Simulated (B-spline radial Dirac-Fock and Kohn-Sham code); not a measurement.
## Auger decay of the 4d5/2 hole in Rn⁵⁺

System: the Rn⁵⁺ ion in the configuration 1s2 2s2 2p6 3s2 3p6 3d10 4s2 4p6 4d10 4f14 5s2 5p6 5d10 6s2 6p1.

Calculated with a radial finite-basis atomic code, using a relativistic independent-particle model: LDA orbitals of the hole state, radiative multipoles to third order, Auger rates from the Coulomb interaction with a continuum orbital, Dirac-Fock energies. Kinetic energies are configuration averages from the vacuum level; the two-hole energies are estimated from single-hole states.

```csv
transition,kinetic energy (eV),width (meV),share (%)
N5-N7O1,4.29,686,12.3
N5-N6O2,52.74,51.3,0.9
N5-N7O2,59.34,737,13.2
N5-N6O3,86.74,101,1.8
N5-N7O3,93.64,723,13.0
N5-O1O3,105.9,24.3,0.4
N5-O2O3,158.8,23.9,0.4
N5-N6O4,170.1,42.6,0.8
N5-N6O5,174.8,643,11.5
N5-N7O4,176.7,644,11.6
N5-N7O5,181.7,1190,21.4
N5-O1O4,186.6,20.7,0.4
N5-O1O5,191.3,88.4,1.6
N5-N7P1,219.9,135,2.4
N5-N7P2,234.1,20.6,0.4
N5-N7P3,240.2,21.3,0.4
N5-O2O5,245.3,65.2,1.2
N5-O3O5,279.7,88.5,1.6
N5-O4O5,360.2,81.0,1.5
N5-O5O5,365.0,90.7,1.6
```

Coster-Kronig rates are the weakest part of this model and often come out 1.5 to 2.5 times too large. Channels within a few eV of threshold rest on estimated energies and may be closed in reality. The listed channels hold 98 % of the non-radiative rate. Summed by principal shells, of 5.57 eV in all: NNO 86.6 %, NOO 9.5 %, NNP 3.5 %, NOP 0.4 %.
